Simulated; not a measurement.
Input (HF/cc-pVQZ):

Input:
```yaml
crystal:
  periodic: [false, false, false]
  atoms:
    - {symbol: C, position_ang: [1.58555176, -0.92976279, -0.87745265]}
    - {symbol: C, position_ang: [0.81254550, -0.37660665, 0.32243476]}
    - {symbol: C, position_ang: [1.60257645, 0.76582863, 0.96416040]}
    - {symbol: C, position_ang: [-0.66328984, -0.01297396, -0.03507817]}
    - {symbol: C, position_ang: [-1.37698671, -1.24964342, -0.48034242]}
    - {symbol: C, position_ang: [-0.74867609, 1.05676774, -1.13515392]}
    - {symbol: C, position_ang: [-1.39165750, 0.52159397, 1.22286468]}
    - {symbol: H, position_ang: [1.03304574, -1.72477827, -1.38008430]}
    - {symbol: H, position_ang: [1.79039895, -0.14773419, -1.61163917]}
    - {symbol: H, position_ang: [2.54724899, -1.33492764, -0.55683850]}
    - {symbol: H, position_ang: [0.74056328, -1.18016729, 1.06525873]}
    - {symbol: H, position_ang: [1.15224167, 1.11471353, 1.89283158]}
    - {symbol: H, position_ang: [1.69082115, 1.61950732, 0.28874411]}
    - {symbol: H, position_ang: [2.61585627, 0.43232932, 1.19701253]}
    - {symbol: H, position_ang: [-2.21697518, -1.18924393, -1.15987781]}
    - {symbol: H, position_ang: [-1.19138786, -2.19662732, 0.01086160]}
    - {symbol: H, position_ang: [-0.29950029, 0.71268726, -2.06663553]}
    - {symbol: H, position_ang: [-1.79350942, 1.29832067, -1.34056273]}
    - {symbol: H, position_ang: [-0.25090427, 1.97951317, -0.83429710]}
    - {symbol: H, position_ang: [-2.45535073, 0.65025376, 1.01761607]}
    - {symbol: H, position_ang: [-0.99206439, 1.48944178, 1.53114182]}
    - {symbol: H, position_ang: [-1.29086531, -0.17450954, 2.05787240]}
basis:
  gaussian:
    orbitals: cc-pVQZ
hamiltonian:
  xc: hf
magnetization: {spin_polarized: true, initial_magnetization: 1}
```

Output:

```
Functional definition: HF
integrals: 2.54 GiB planned
2583 factors; their error is unknown
11.65 GiB of device memory are held for the factors and their scratch space
mean field: 15.42 GiB planned
mean field evaluation 1: about -7445.5558 eV, gradient 3.4e1 eV
mean field evaluation 2: about -7451.3127 eV, gradient 1.4e1 eV
mean field evaluation 4: about -7452.5048 eV, gradient 1.2e0 eV
mean field evaluation 8: about -7452.5195 eV, gradient 7.8e-2 eV
mean field -7452.50852301 eV, -273.8746367289 hartree, gradient 2.1e-5 eV, S^2 0.763294; 0 other end points of the search recorded, 0 dependent functions left out
reference -7452.50852301 eV, -273.8746367289 hartree; 29, 28 occupied and 806, 807 virtual orbitals, 2583 factors
Total energy: -7452.50852301 eV, -273.8746367289 hartree
```

It need not be the lowest isomer of its formula.
